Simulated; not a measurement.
Ligand exchange: CHF3O + SiH(OH)2(SiH3) → SiH3(CF3) + SiH(OH)3

Species: CHF3O `OC(F)(F)F`, singlet; SiH(OH)2(SiH3), singlet; SiH3(CF3), singlet; SiH(OH)3, singlet. The partners trade OH for SiH3: C–OH and Si–SiH3 bonds give way to C–SiH3 and Si–OH.

Shapes, held fixed at every level: PBE0-D4/def2-TZVP. Flexible molecules stand in one conformer, not always the lowest. Programs: an electronic-structure code. The zero-point and thermal change to 298 K, harmonic and unscaled (PBE0-D4/def2-TZVP), is -1.7 kJ/mol.

Question: Estimate ΔH(298 K) of this reaction.

Answer: The highest level, CCSD(T)/CBS estimate, gives ΔH(298 K) = -128.0 kJ/mol; the levels span -128.0 to -88.1. The column of differences is taken from that level and isn't an error. No measured value is set beside it here. The CBS estimate extrapolates MP2 from def2-TZVPP and def2-QZVPP and adds CCSD(T) − MP2 in the triple-zeta set, cores frozen. CCSD(T)/CBS estimate lies outside the range of all other levels here, so it shouldn't be taken on trust.

| level | kind | ΔH(298 K) (kJ/mol) | less CCSD(T)/CBS estimate |
| --- | --- | --- | --- |
| HF/def2-SVP | Hartree–Fock | -88.1 | +39.9 |
| HF/def2-TZVPP | Hartree–Fock | -122.4 | +5.6 |
| SPW92/def2-TZVPP | LDA | -99.4 | +28.6 |
| PBE-D4/def2-TZVPP | GGA | -104.0 | +24.0 |
| PBE0-D4/def2-TZVPP | global hybrid | -103.1 | +24.9 |
| CCSD/def2-TZVPP | coupled cluster or CI | -121.2 | +6.8 |
| CCSD(T)/CBS estimate | coupled cluster or CI | -128.0 | 0.0 |

Run times: 24 of the runs behind this (inputs of 6 to 10 atoms) took 0.75 to 90 s of wall time each (median 2.7 s), on 2 to 4 threads of AMD EPYC 7R13 or Arm Neoverse V2 (where recorded), plus one NVIDIA H100 GPU for 2 of the runs. Some hosts and some GPUs were shared with other jobs. The program was a development build.
